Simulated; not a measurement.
Gas-phase electronic energies from the program, PBE0-D4/def2-TZVP geometries. CBS: MP2 limit from def2 TZ/QZ plus the TZ coupled-cluster correction, frozen cores. This one scheme is used for every species. Functionals use def2-TZVPP. One conformer a species, not always the lowest.

Reaction (formal exchange of groups at the Si–B bond): `B[SiH](Cl)BN` + CH₄ → `B[SiH](C)Cl` + `BN`

```json
{"level": "LDA (SPW92)", "ΔE (kcal/mol)": "3.1"}
{"level": "BHLYP-D4", "ΔE (kcal/mol)": "-0.2"}
{"level": "MP2/def2-TZVPP", "ΔE (kcal/mol)": "-0.8"}
{"level": "MP2/def2-QZVPP", "ΔE (kcal/mol)": "-0.9"}
```

Task: What does CCSD(T)/CBS give? (An estimate is asked.)

Result: Computed: +0.4 kcal/mol. The listed levels differ from it by 2.7, -0.6, -1.2, -1.3 kcal/mol.

Largest T1 diagnostic among the species: 0.013.

From PBE to PBE0 (25 % exact exchange), in def2-TZVPP and without D4, ΔE moves by −1.2 kcal/mol. At CCSD(T), def2-SVP lies +2.1 kcal/mol from the extrapolated value and def2-TZVPP +0.0 kcal/mol. Leaving LDA and LC-ωPBE aside and taking each functional with its dispersion term where it has one, the values, not all of them listed here, spread over 3.5 kcal/mol, from ωB97M-V to PBE-D4.

CCSD(T)/CBS has its own doubt, a few kJ/mol and more with outer-core shells, so smaller differences from it don't rank the levels.

Wall-clock times of runs on species here (5 to 11 atoms): PBE-D4/def2-TZVPP single point (4 runs), 0.3 to 3.5 s each; PBE0-D4/def2-TZVP vibrational analysis (4 runs), 1.7 s to 5.3 min each. They ran on 2 to 4 threads of Arm Neoverse V2 or Intel Xeon at 2.8 GHz (where recorded). Some hosts were shared, so the times are rough. The program was a development build.
